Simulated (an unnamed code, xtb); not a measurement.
**Isomers of C2H7PSi2 in order of energy**

3 gas-phase structures of C2H7PSi2, from a drawn sample of its isomers (lower ones may exist). Each was relaxed with GFN2-xTB; where two conformers were screened, the lower at r2SCAN-D4/def2-SVP is listed:

A. `[SiH3]C#C[SiH2]P`, a singlet
B. `C1=C[SiH2]P[SiH2]1`, a singlet
C. `C#C[SiH2][SiH2]P`, a singlet

**Question.** Make a reasoned guess at their ranking by r2SCAN-D4/def2-SVP single-point energy.

**Answer.** Calculated order at r2SCAN-D4/def2-SVP: B (0.000), A (1.603), C (1.910) eV.

Energies above the lowest of each column, in eV; the last columns are at B3LYP-D3(BJ)/def2-SVP geometries:

| structure | GFN2-xTB | HF/STO-3G | r2SCAN-D4/def2-SVP | B3LYP-D3(BJ)/def2-SVP | CCSD(T)/def2-SVP + ΔMP2/def2-TZVPP |
| --- | --- | --- | --- | --- | --- |
| B | 0.000 | 0.000 | 0.000 | 0.000 | 0.000 |
| A | 0.959 | 1.578 | 1.603 | 1.470 | 1.346 |
| C | 1.514 | 1.968 | 1.910 | 1.748 | 1.689 |

Every level run on B puts it lowest or level with the lowest. Flexible structures stand in one conformer each, not always the lowest. A keeps a small imaginary mode. ΔMP2 is the change of the MP2 energy from the smaller to the larger basis.

Programs: unnamed code, xtb 6.7.1.

Wall-clock times with 12 atoms in the input: unnamed code (15 runs), 0.27 to 39 s each. They ran on 2 threads of Intel Xeon at 2.7 GHz. The hosts were shared, so the times are rough. The unnamed code was a development build.
